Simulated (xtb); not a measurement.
xtb input (GFN2-xTB):

```bash
xtb mol.xyz --gfn 2 --sp --chrg 0 --uhf 2
```
mol.xyz:
```
6

B     -0.78702165    -0.07364242    -0.22743034
N      0.62685766    -0.01379380     0.05455992
H     -1.46393857    -0.58590109     0.67348775
H     -1.34791632     1.02958718    -0.25110516
H      1.02167315     0.43014852     0.87977821
H      1.33728634    -0.40906593    -0.54692852
```

End of the output:

```
         :::::::::::::::::::::::::::::::::::::::::::::::::::::
         ::                     SUMMARY                     ::
         :::::::::::::::::::::::::::::::::::::::::::::::::::::
         :: total energy              -6.036714528167 Eh    ::
         :: gradient norm              0.017596505576 Eh/a0 ::
         :: HOMO-LUMO gap              7.230669339053 eV    ::
         ::.................................................::
         :: SCC energy                -6.101324512262 Eh    ::
         :: -> isotropic ES            0.029712813592 Eh    ::
         :: -> anisotropic ES          0.003954037838 Eh    ::
         :: -> anisotropic XC          0.006060914794 Eh    ::
         :: -> dispersion             -0.001257184833 Eh    ::
         :: repulsion energy           0.064609984095 Eh    ::
         :: add. restraining           0.000000000000 Eh    ::
         :: total charge              -0.000000000000 e     ::
         :::::::::::::::::::::::::::::::::::::::::::::::::::::

           -------------------------------------------------
          |                Property Printout                |
           -------------------------------------------------

    * Orbital Energies and Occupations

         #    Occupation            Energy/Eh            Energy/eV
      -------------------------------------------------------------
         1        2.0000           -0.5829657             -15.8633
         2        2.0000           -0.5073618             -13.8060
         3        2.0000           -0.4835777             -13.1588
         4        2.0000           -0.4205288             -11.4432
         5        2.0000           -0.4142660             -11.2728
         6        1.0000           -0.3351585              -9.1201
         7        1.0000           -0.2120282              -5.7696 (HOMO)
         8                          0.0536940               1.4611 (LUMO)
         9                          0.2169297               5.9030
        10                          0.2216785               6.0322
        11                          0.3607107               9.8154
        12                          0.4543635              12.3639
      -------------------------------------------------------------
                  HL-Gap            0.2657222 Eh            7.2307 eV
Note: The following floating-point exceptions are signalling: IEEE_DENORMAL
normal termination of xtb
             Fermi-level           -0.2269397 Eh           -6.1753 eV

     #   Z          covCN         q      C6AA      α(0)
     1   5 B        2.643     0.064    20.786     7.689
     2   7 N        2.559    -0.289    27.476     7.785
     3   1 H        0.902    -0.028     3.593     2.966
     4   1 H        0.902    -0.028     3.593     2.966
     5   1 H        0.860     0.135     1.510     1.925
     6   1 H        0.860     0.146     1.431     1.874

 Mol. C6AA /au·bohr⁶  :        255.369141
 Mol. C8AA /au·bohr⁸  :       5598.536909
 Mol. α(0) /au        :         25.204664

Wiberg/Mayer (AO) data.
largest (>0.10) Wiberg bond orders for each atom

 ---------------------------------------------------------------------------
     #   Z sym  total        # sym  WBO       # sym  WBO       # sym  WBO
 ---------------------------------------------------------------------------
     1   5 B    2.645 --     2 N    1.154     3 H    0.725     4 H    0.725
     2   7 N    3.298 --     1 B    1.154     6 H    0.963     5 H    0.949
                             4 H    0.116     3 H    0.116
     3   1 H    0.938 --     1 B    0.725     2 N    0.116
     4   1 H    0.938 --     1 B    0.725     2 N    0.116
     5   1 H    0.981 --     2 N    0.949
     6   1 H    0.979 --     2 N    0.963
 ---------------------------------------------------------------------------

Topologies differ in total number of bonds
Writing topology from bond orders to xtbtopo.mol

molecular dipole:
                 x           y           z       tot (Debye)
 q only:        0.337      -0.028      -0.006
   full:        0.642       0.115       0.281       1.805
molecular quadrupole (traceless):
                xx          xy          yy          xz          yz          zz
 q only:        0.515       0.002      -0.593       0.183       0.551       0.078
  q+dip:        0.738      -0.561      -0.585      -0.774       0.484      -0.153
   full:        0.786      -0.448      -0.665      -0.558       0.551      -0.120

           -------------------------------------------------
          | TOTAL ENERGY               -6.036714528167 Eh   |
          | GRADIENT NORM               0.017596505576 Eh/α |
          | HOMO-LUMO GAP               7.230669339053 eV   |
           -------------------------------------------------

------------------------------------------------------------------------
------------------------------------------------------------------------
 total:
 SCF:
```
